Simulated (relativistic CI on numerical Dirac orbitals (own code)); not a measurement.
# What each ingredient does to the levels of Fr LIX

Base calculation: Dirac-Coulomb-Breit CI, orbitals from a KLI potential per configuration, a model potential for QED, unscaled Slater integrals.

Configurations in the expansion (outside the closed core [Ar]): 3d¹⁰4s, 3d¹⁰4p, 3d¹⁰4d, 3d¹⁰4f, 3d¹⁰5s, 3d¹⁰5p, 3d¹⁰5d, 3d¹⁰5f, 3d¹⁰5g, 3d⁹4p², 3d¹⁰6s, 3d⁹4s², 3d⁸4s4p², 3d¹⁰6p, 3d⁹4p4d, 3d¹⁰6d. Levels of other configurations are missing.

Variants: (1) configuration mixing switched off; (2) one mean potential for all configurations. Shifts of the energy above 3d¹⁰4s ²S1/2, in eV, for the lowest level and the first level of each name with at least 55 % of one term (blank where a level changes its place among those of its configuration and J or its character, or is not in the variant):

```
        Level     Base   Δ(1)   Δ(2)
 3d¹⁰4s ²S1/2     0.00   0.00   0.00
3d¹⁰4p ²P°1/2   131.85  +0.09  +0.06
3d¹⁰4p ²P°3/2   371.02  +0.01  +0.06
 3d¹⁰4d ²D3/2   565.59  -0.04  +0.02
 3d¹⁰4d ²D5/2   615.50  -0.07  +0.02
3d¹⁰4f ²F°5/2   820.70  -0.06  -0.19
3d¹⁰4f ²F°7/2   835.06  -0.07  -0.19
 3d¹⁰5s ²S1/2  1552.72  -0.12  -0.26
3d¹⁰5p ²P°1/2  1617.23  -0.04  -0.23
3d¹⁰5p ²P°3/2  1730.84  -0.03  -0.23
 3d¹⁰5d ²D3/2  1824.57  -0.12  -0.26
 3d¹⁰5d ²D5/2  1849.00  -0.10  -0.26
3d¹⁰5f ²F°5/2  1940.73  -0.11  -0.33
3d¹⁰5f ²F°7/2  1948.83  -0.10  -0.34
 3d¹⁰5g ²G7/2  1998.33  -0.09  -0.45
 3d¹⁰5g ²G9/2  2001.84  -0.09  -0.44
 3d¹⁰6s ²S1/2  2332.80  -0.11  -0.29
 3d⁹4s² ²D5/2  2345.04  +1.81  +0.10
3d¹⁰6p ²P°1/2  2368.78  -0.04  -0.25
3d¹⁰6p ²P°3/2  2431.70  -0.04  -0.28
 3d¹⁰6d ²D3/2  2483.90  -0.10  -0.29
 3d⁹4s² ²D3/2  2489.42  +1.80  +0.49
```

At this charge energies of transitions that change n are usually good to better than 1 %, and those within a shell (Δn = 0) to a few per cent.

Ionisation energy from the two ground configurations alone: base 3905.93 eV. The NIST ASD value (semi-empirical) is 3907 eV.

LS names give the leading component of a level, which can be under half, so a name can repeat, a term be missing and a line seem to break the LS rules.

Cost: 3 timed runs behind this took 0.5 to 0.85 s of wall time each, on one thread (processor not recorded).
